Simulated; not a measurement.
Consider the ligand exchange at a B–O bond: `COB(O)O[SiH3]` + NH₃ → `COB(N)O` + `O[SiH3]`.

Calculated with an electronic-structure code (gas phase, PBE0-D4/def2-TZVP geometries, no zero-point term in ΔE). CCSD(T)/CBS is the MP2 limit (def2-TZVPP, def2-QZVPP) plus CCSD(T) − MP2 in def2-TZVPP, frozen cores. This one scheme is used for every species. One conformer a species, not always the lowest.

```json
{"species": "`COB(O)O[SiH3]`", "CCSD(T)/CBS(def2) energy (Eh)": "-581.84299"}
{"species": "NH₃", "CCSD(T)/CBS(def2) energy (Eh)": "-56.50880"}
{"species": "`COB(N)O`", "CCSD(T)/CBS(def2) energy (Eh)": "-271.65130"}
{"species": "`O[SiH3]`", "CCSD(T)/CBS(def2) energy (Eh)": "-366.69042"}
```

Task: Work out ΔE.

Result: ΔE = (-271.65130) + (-366.69042) − (-581.84299) − (-56.50880) = 0.01007 Eh = +6.3 kcal/mol.

Largest T1 diagnostic among the species: 0.012.

The D4 term adds +1.0 kcal/mol with B3LYP and +0.6 kcal/mol with PBE0; it sums over pairs of atoms, weighted by their polarisabilities, and B3LYP, whose exchange is more repulsive, gets the larger term.

B3LYP here is the variant with VWN-RPA as its local correlation; programs differ in this.

Wall-clock times of runs on species here: PBE0-D4/def2-TZVP vibrational analysis (3 runs), 7.5 s to 1.9 min each. They ran on 2 to 4 threads of AMD EPYC 7R13 (where recorded). Some shared hosts; development build.
